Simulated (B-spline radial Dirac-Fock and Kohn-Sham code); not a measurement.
**Scattering functions of Ds⁹⁺**

System: Ds⁹⁺ in the configuration [Rn] 5f14 6d1 (predicted ground configuration).

The computed values come from a radial finite-basis atomic code: configuration-average Dirac-Fock orbitals. f₀ is the Fourier transform of the spherical electron density, S the Waller-Hartree incoherent function, and s = sin θ/λ.

```csv
s (Å⁻¹),f₀,S
0,101.000,0.000
0.03,100.790,0.200
0.04,100.628,0.353
0.05,100.420,0.548
0.07,99.871,1.056
0.08,99.531,1.364
0.11,98.269,2.476
0.14,96.670,3.811
0.17,94.780,5.291
0.22,91.120,7.905
0.28,86.182,11.036
0.35,80.144,14.512
0.45,71.831,19.177
0.57,63.173,24.387
0.73,54.137,30.583
0.92,46.302,37.080
1.17,38.986,44.513
1.49,32.273,52.500
1.9,25.645,60.204
2.41,19.455,66.691
3.06,14.864,73.106
3.89,12.018,79.606
4.94,9.357,85.072
```

f₀ starts at the number of electrons, 101, and has fallen to half at s ≈ 0.82 Å⁻¹. The sum of ⟨r²⟩ over the electrons is 31.73 bohr².
